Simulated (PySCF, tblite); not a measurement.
Isomers of C6H15O2P. All values are computed: GFN2-xTB (tblite) harmonic vibrations without scaling, gas phase. The method is semi-empirical: single wavenumbers can be off by several per cent or more. One conformer each.

Electronic energies: PBE0/pcSseg-1 single points on the GFN2-xTB geometries (PySCF, gas phase).

```json
{"SMILES": "CCC[P@](=O)(O)C(C)C", "electronic energy, lowest = 0 (kJ/mol)": "1.8"}
{"SMILES": "CCC(C)(C)[P@@](C)(=O)O", "electronic energy, lowest = 0 (kJ/mol)": "3.6"}
{"SMILES": "CC[P@](=O)(O)CC(C)C", "electronic energy, lowest = 0 (kJ/mol)": "0.0"}
{"SMILES": "CC[C@@H](C)[P@](=O)(O)CC", "electronic energy, lowest = 0 (kJ/mol)": "9.7"}
```

Problem. How do GFN2-xTB zero-point energies change the relative energies?

Solution. 
| SMILES | ZPE (kJ/mol) | of it from modes above 1550 cm⁻¹ | electronic (kJ/mol) | with ZPE, lowest = 0 (kJ/mol) | lowest mode (cm⁻¹) | rings |
| --- | --- | --- | --- | --- | --- | --- |
| CC[P@](=O)(O)CC(C)C | 535.9 | 273.4 | 0.0 | 0.0 | 16i | 0 |
| CCC[P@](=O)(O)C(C)C | 536.3 | 273.1 | 1.8 | 2.1 | 50 | 0 |
| CCC(C)(C)[P@@](C)(=O)O | 534.7 | 274.3 | 3.6 | 2.3 | 38 | 0 |
| CC[C@@H](C)[P@](=O)(O)CC | 537.3 | 273.1 | 9.7 | 11.0 | 49 | 0 |

The zero-point energies span 2.6 kJ/mol, from `CCC(C)(C)[P@@](C)(=O)O` to `CC[C@@H](C)[P@](=O)(O)CC`. Slightly imaginary modes are left out of the zero-point energy: `CC[P@](=O)(O)CC(C)C` 16.0i cm⁻¹. The order is unchanged.

Problem. And how do the electronic energies of GFN2-xTB itself compare?

Solution. `CC[P@](=O)(O)CC(C)C` 9.1; `CCC[P@](=O)(O)C(C)C` 7.2; `CCC(C)(C)[P@@](C)(=O)O` 0.0; `CC[C@@H](C)[P@](=O)(O)CC` 9.7 kJ/mol, lowest = 0. Against the energies above, taken from the same isomer `CC[P@](=O)(O)CC(C)C`, the largest difference is 12.7 kJ/mol.

Problem. What do entropy and thermal enthalpy add at 298.15 K and 1 bar (rigid rotor, harmonic oscillator, one conformer each)?

Solution. 
```
                  SMILES  point group  symmetry number  S (J/(mol K))  H − H(0) (kJ/mol)  ZPE + H − H(0) − TS (kJ/mol)
     CCC[P@](=O)(O)C(C)C           C1                1          466.1              36.36                         433.7
  CCC(C)(C)[P@@](C)(=O)O           C1                1          454.4              36.18                         435.4
CC[C@@H](C)[P@](=O)(O)CC           C1                1          455.0              35.74                         437.4
```

Not tabulated: `CC[P@](=O)(O)CC(C)C` (lowest mode only 16i cm⁻¹).

Timing: 4 of the runs behind this (PBE0/pcSseg-1 NMR shielding; inputs of 24 atoms) took 55 s to 3.3 min of wall time each, on one thread (processor not recorded).
